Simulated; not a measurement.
Input (SVWN5/def2-TZVP):

Input:
```yaml
crystal:
  periodic: [false, false, false]
  atoms:
    - {symbol: N, position_ang: [-0.00000000, -0.00000000, -1.03778016]}
    - {symbol: S, position_ang: [0.00000000, 0.00000000, 0.45402882]}
basis:
  gaussian:
    orbitals: def2-TZVP
hamiltonian:
  xc: {name: SVWN5}
magnetization: {spin_polarized: true, initial_magnetization: 1}
relax: {f_tol: 0.003, max_steps: 100}
```

End of the output:

```
mean field -12274.96907469 eV, -451.0967932221 hartree, gradient 2.2e-5 eV, S^2 0.752530; 0 other end points of the search recorded, 0 dependent functions left out
the calculation of the forces begins
reference -12274.96909520 eV, -451.0967939759 hartree; 12, 11 occupied and 56, 57 virtual orbitals, 416 factors
relax step   3: F+E_penalty+E_count = -12274.96907469 eV  Δ(F+E_penalty+E_count) = -3.834e-7 eV  max|allowed force component| = 5.134e-6 eV/Å  Δτ_max = 0.0001 Å  (22 SCF iters, accepted)
integrals: 0.01 GiB planned
416 factors; their error is unknown
mean field: 0.13 GiB planned
mean field evaluation 64: about -12274.9691 eV, gradient 9.7e-6 eV
mean field -12274.96907469 eV, -451.0967932221 hartree, gradient 2.2e-5 eV, S^2 0.752530; 3 other end points of the search recorded, 0 dependent functions left out
the calculation of the forces begins
reference -12274.96909520 eV, -451.0967939759 hartree; 12, 11 occupied and 56, 57 virtual orbitals, 416 factors
Total energy: -12274.96909520 eV, -451.0967939759 hartree
Atom 0 at    -0.000000    -0.000000    -1.037890 Å, force    -0.000000    -0.000000    -0.000005 eV/Å
Atom 1 at     0.000000     0.000000     0.454138 Å, force     0.000000     0.000000     0.000005 eV/Å
Dipole moment:    -0.000000    -0.000000     0.400490 e Å
```
